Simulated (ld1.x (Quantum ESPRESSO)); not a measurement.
# An all-electron radial function and its pseudo partner (polonium (Po))

Columns: radius, all-electron u(r) and pseudo u(r) of the 6p shell (level -13.22 eV) of polonium in the configuration [Xe] 4f14 5d10 6s2 6p3; LDA (PZ), scalar-relativistic, TM semilocal scheme, ld1.x (Quantum ESPRESSO) 7.5.

| r (bohr) | all-electron | pseudo |
| --- | --- | --- |
| 0.105 | -0.1355 | 0.0021 |
| 0.210 | 0.0570 | 0.0084 |
| 0.315 | 0.2169 | 0.0189 |
| 0.420 | 0.0723 | 0.0340 |
| 0.525 | -0.1475 | 0.0538 |
| 0.630 | -0.2961 | 0.0786 |
| 0.735 | -0.3398 | 0.1087 |
| 0.840 | -0.2963 | 0.1445 |
| 0.945 | -0.1968 | 0.1862 |
| 1.050 | -0.0690 | 0.2337 |
| 1.155 | 0.0667 | 0.2866 |
| 1.260 | 0.1975 | 0.3441 |
| 1.365 | 0.3157 | 0.4046 |
| 1.470 | 0.4179 | 0.4659 |
| 1.575 | 0.5029 | 0.5252 |
| 1.680 | 0.5710 | 0.5794 |
| 1.785 | 0.6233 | 0.6256 |
| 1.890 | 0.6614 | 0.6617 |
| 1.995 | 0.6871 | 0.6871 |
| 2.100 | 0.7020 | 0.7020 |
| 2.205 | 0.7077 | 0.7077 |
| 2.310 | 0.7058 | 0.7058 |
| 2.415 | 0.6977 | 0.6977 |
| 2.520 | 0.6843 | 0.6843 |
| 2.625 | 0.6669 | 0.6669 |
| 2.730 | 0.6463 | 0.6463 |

Problem. How many radial nodes do the two functions have?

Solution. The all-electron 6p function has n − l − 1 = 4 (the table is too coarse to show those close to the nucleus); the pseudo-wave has 0, since the states of the same l below it are removed with the core.

Problem. At about which radius was the pseudo-wave matched?

Solution. 2.10 bohr. The columns agree to 0.0005 from 1.89 bohr on; several derivatives are matched, so the curves merge somewhat inside the radius.

Problem. Where does each function peak?

Solution. Outermost all-electron maximum near 2.21 bohr, pseudo maximum near 2.21 bohr (to the table’s step).

Problem. Is the pseudo-wave norm-conserving?

Solution. Yes: the TM semilocal scheme keeps the norm inside the radius equal to the all-electron one, which fixes the energy derivative of the logarithmic derivative at the level.

The calculation behind this took 1.6 s of wall time on one thread (processor not recorded).
